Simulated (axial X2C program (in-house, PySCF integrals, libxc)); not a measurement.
**LiAt: cheaper levels and CCSD(T), two-component**

Computed with an in-house relativistic program for diatomic molecules. Two-component (2c) means X2C with spin–orbit coupling and atomic mean-field two-electron Coulomb and Gaunt terms. Basis: At dyall-cv3z [12s14p10d5f1g], Li dyall-cv3z [7s8p2d] (cores contracted in-house); Gaussian nuclei, density fitting, unrestricted open shells. Masses: At 209.987 u, Li 7.016 u.

State: Ω = 0 (closed shell); fragments At + Li.

| level | Re (Å) | ωe (cm⁻¹) | De (eV) |
| --- | --- | --- | --- |
| PBE0 | 2.494 | 449.2 | 2.63 |
| HF | 2.521 | 446.0 | 1.73 |
| MP2 | 2.524 | 442.5 | 2.58 |
| CCSD | 2.524 | 441.8 | 2.52 |
| B97-3 | 2.499 | 446.0 | 2.62 |

Correlated methods: 8 electrons correlated (number of frozen shells: At 5 s, 4 p, 3 d, 1 f; Li 1 s), 206 virtual spin orbitals or spinors in MP2, 80 natural virtuals in coupled cluster.

CCSD(T), same Hamiltonian and basis:

Re = 2.525 Å, ωe = 440.3 cm⁻¹, De = 2.58 eV; T1 = 0.006 (Lee–Taylor normalisation).

**Question.** Give the differences from CCSD(T) in the columns below.

**Answer.** 

| level | ΔRe (Å) | Δωe (cm⁻¹) | ΔDe (eV) |
| --- | --- | --- | --- |
| PBE0 | -0.031 | 9 | 0.05 |
| HF | -0.004 | 6 | -0.85 |
| MP2 | -0.001 | 2 | 0.00 |
| CCSD | -0.001 | 2 | -0.06 |
| B97-3 | -0.026 | 6 | 0.04 |

The state is a single determinant with fixed occupations, the lowest that a limited PBE0 search found. Closed shells are restricted here (equal orbitals for both partners); the stretched side of such a curve lies too high. De is counted from the lowest determinant-based energies of the atoms at the same level, without counterpoise correction. CCSD and (T) use frozen natural virtuals with an MP2 correction for the truncation; (T) itself is uncorrected, so its De runs slightly low. The functionals have no current-density term, which raises determinants with orbital currents, atoms included. With the outer-core shells frozen, correlated bond lengths of heavy atoms tend to come out a few hundredths of an ångström too long.

Timing: 5 timed runs behind this (inputs of 2 atoms) took 7.2 to 20 s of wall time each (median 10 s), on one thread of Arm Neoverse N1. The hosts were shared, so the times are rough.
